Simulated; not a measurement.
Basis sets compared for Co2(CO)8 bridged (Co2C8O8). Total charge 0; singlet. Geometry r2SCAN-D4/def2-SVP. The program on 2 threads of AMD EPYC 7R13 on a shared host and a share (18 GiB) of an NVIDIA H100 80GB HBM3; times are rough, and most runs start from earlier orbitals.

Cartesian coordinates in Å:
```
C 1.026 2.292 -0.179
C 2.129 0.405 1.659
C 2.212 0.181 -1.187
C 0.612 -1.335 0.139
C -2.028 -1.579 0.919
C -1.102 -1.401 -1.777
C -2.289 0.710 -0.769
C -0.562 0.755 1.136
Co 1.115 0.534 0.196
Co -1.116 -0.531 -0.202
O 0.998 3.416 -0.398
O 2.829 0.365 2.566
O 2.937 -0.035 -2.047
O 1.102 -2.392 0.226
O -2.666 -2.257 1.588
O -1.122 -1.973 -2.769
O -3.063 1.478 -1.122
O -1.013 1.369 2.022
```

Single mean-field runs in def2-TZVP are fitted with def2-universal-jkfit. The restricted singlet is unstable towards broken spin symmetry in Hartree–Fock (as tested in another run); at PBE-D4/def2-SVP, PBE-D4/def2-TZVP, PBE0-D4/def2-SVP, PBE0-D4/def2-TZVP this wasn't settled. No other spin state of charge 0 was run.

Binding counts from free atoms (C triplet, Co quartet, O triplet) in the same basis, without a counterpoise term.

| level | functions | energy (Eh) | HOMO (eV) | LUMO (eV) | binding per atom (eV) | wall time |
| --- | --- | --- | --- | --- | --- | --- |
| PBE-D4/def2-SVP | 286 | -3670.0426 | -5.72 | -2.84 | 6.33 | 4.9 s |
| PBE0-D4/def2-SVP | 286 | -3669.8415 | -6.86 | -2.02 | 5.71 | 4.9 s |

Task: Estimate the rows for PBE-D4/def2-TZVP (with forces), PBE0-D4/def2-TZVP.

Result: 
```csv
level,functions,energy (Eh),HOMO (eV),LUMO (eV),binding per atom (eV),wall time
PBE-D4/def2-TZVP (with forces),586,-3671.4806,-5.94,-3.05,6.15,6 s
PBE0-D4/def2-TZVP,586,-3671.2735,-7.00,-2.14,5.59,6 s
```
